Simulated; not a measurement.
Reaction (formal exchange of groups at a B–C bond): `B[CH](C)[ZnH]` + `[SiH3]CS` → `B[SiH2]CS` + `C[CH2][ZnH]`

Calculated with an electronic-structure code (gas phase, PBE0-D4/def2-TZVP geometries, no zero-point term in ΔE). CBS: MP2 limit from def2 TZ/QZ plus the TZ coupled-cluster correction, frozen cores. Functionals use def2-TZVPP. B3LYP here is the variant with VWN-RPA as its local correlation; programs differ in this. Scalar relativity is left out up to krypton. Each species was taken in one conformer, which may not be the lowest.

```tsv
level	ΔE (kJ/mol)
r2SCAN-D4	90.6
ωB97M-V	90.2
PBE	85.9
PBE0	85.5
B3LYP	81.0
HF/def2-TZVPP	69.5
CCSD(T)/def2-TZVPP	88.7
MP2/CBS(def2)	93.4
```

(1) What does CCSD(T)/CBS give? (Estimate.)

Largest T1 diagnostic among the species: 0.014.

Results:

(1) The calculation gave: +87.2 kJ/mol. The listed levels differ from it by 3.4, 3.0, -1.3, -1.7, -6.2, -17.7, 1.5, 6.2 kJ/mol.

In def2-TZVPP, CCSD(T) changes the Hartree–Fock value by +19.2 kJ/mol (the triples alone add +5.1 kJ/mol) and MP2 by +25.4 kJ/mol. The D4 term adds +3.4 kJ/mol with B3LYP and +1.6 kJ/mol with PBE0; it sums over pairs of atoms, weighted by their polarisabilities, and B3LYP, whose exchange is more repulsive, gets the larger term.

Wall-clock times of runs on species here (9 to 11 atoms): PBE0-D4/def2-TZVPP single point (4 runs), 2 to 6 s each on 2 to 4 threads; CCSD(T)/def2-TZVPP single point (2 runs), 47 s to 10 min each on 2 threads. They ran on Arm Neoverse V1 or Arm Neoverse V2. The hosts were shared with other jobs. The program was a development build.
